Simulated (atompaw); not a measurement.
**How hard is this Si (Z = 14) PAW (atompaw) potential?**

```
Element                 : silicon
Generator               : atompaw 4.2.0.5
Type                    : PAW
Functional              : LDA (PW92)
Relativity              : scalar-relativistic
Frozen core             : [Ne]
Valence charge          : 4
Reference configuration : 3s1.75 3p2.25
Partial waves           : 3s (bound): rc 1.95 bohr; 3s channel at -0.25 Ry: rc 1.95 bohr; 3p (bound): rc 1.90 bohr; 3p channel at 2.4 Ry: rc 1.95 bohr; 3d channel at 0.1 Ry: rc 1.95 bohr
Local potential         : ultrasoft scheme with l = 3 at 0 Ry, radius 1.85 bohr
Core correction         : smooth core density matched at 1.80 bohr
Augmentation charge     : besselshape compensation charge, radius 1.80 bohr; PAW radius 1.95 bohr; waves and projectors: custom polynom vanderbiltortho
```

The pseudo-atom Hamiltonian at the reference potential is diagonalised in spherical Bessel functions j_l(qr) that vanish at 20 bohr, with q² up to the cutoff. All-electron valence levels (Ry): 3s -0.8141, 3p -0.3170.

How do the lowest levels (Ry) of each channel move with the cutoff, and are there ghosts?

```tsv
cutoff (Ry)	s #1	s #2	p #1	d #1	f #1	f #2	Σ f·Δε (mRy)
8	-0.8086	-0.0279	-0.3165	0.0558	0.1105	0.2355	10.9
10	-0.8116	-0.0282	-0.3167	0.0556	0.1105	0.2355	5.3
12	-0.8133	-0.0283	-0.3167	0.0556	0.1105	0.2355	2.3
15	-0.8139	-0.0284	-0.3169	0.0555	0.1105	0.2355	0.9
18	-0.8140	-0.0284	-0.3170	0.0555	0.1105	0.2355	0.4
21	-0.8140	-0.0284	-0.3170	0.0555	0.1105	0.2355	0.2
400	-0.8141	-0.0284	-0.3170	0.0555	0.1105	0.2355	0.0
```

Result: no extra level below or beside the all-electron valence levels (s, p, d, f tested); 10 mRy is reached at 10 Ry and 1 mRy at 15 Ry.

Run time: the atompaw run behind this took 1.2 s (wall time) on one thread (processor not recorded).
